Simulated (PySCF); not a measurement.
The same groups moved round the core (naphthalene chloro+silyl). All species are isolated molecules in the gas phase. Strings in code marks are SMILES. All members: neutral, multiplicity 1. Level: PBE0-D4/def2-TZVP // PBE0-D4/def2-SVP (PySCF). Delta-SCF ions had no search for a lower state.  The removal energy is E(N − 1 electrons) − E(N electrons) at the parent's geometry; ε(HOMO) is measured against the vacuum level.

```json
[
 {"species": "`[SiH3]c1cccc2cccc(Cl)c12`", "−ε(HOMO) (eV)": "6.50", "vertical ionisation energy (Delta-SCF) (eV)": "8.05"},
 {"species": "`[SiH3]c1ccc2ccccc2c1Cl`", "−ε(HOMO) (eV)": "6.52", "vertical ionisation energy (Delta-SCF) (eV)": "withheld"},
 {"species": "`[SiH3]c1ccc2c(Cl)cccc2c1`", "−ε(HOMO) (eV)": "6.53", "vertical ionisation energy (Delta-SCF) (eV)": "8.08"},
 {"species": "`[SiH3]c1cc2ccccc2cc1Cl`", "−ε(HOMO) (eV)": "6.57", "vertical ionisation energy (Delta-SCF) (eV)": "8.12"},
 {"species": "`[SiH3]c1ccc2cc(Cl)ccc2c1`", "−ε(HOMO) (eV)": "6.61", "vertical ionisation energy (Delta-SCF) (eV)": "8.14"},
 {"species": "`[SiH3]c1cccc2cc(Cl)ccc12`", "−ε(HOMO) (eV)": "6.63", "vertical ionisation energy (Delta-SCF) (eV)": "8.16"}
]
```

Q: Fit vertical ionisation energy (Delta-SCF) = a + b·x to the 5 complete rows by least squares, with x = −ε(HOMO) in eV. Give a, b and the rms residual, and predict the withheld value.

A: Means of the 5 rows: x̄ = 6.568, ȳ = 8.11 eV. Σ(x − x̄)² = 0.01168 and Σ(x − x̄)(y − ȳ) = 0.0096, so b = 0.822 and a = ȳ − b·x̄ = 2.711 eV. The rms residual is 0.005 eV. At x = 6.52 the line gives 8.07 eV. The run for `[SiH3]c1ccc2ccccc2c1Cl` gave 8.06 eV, so the line is off by 0.01 eV, within twice the rms residual.

Codes: PySCF.
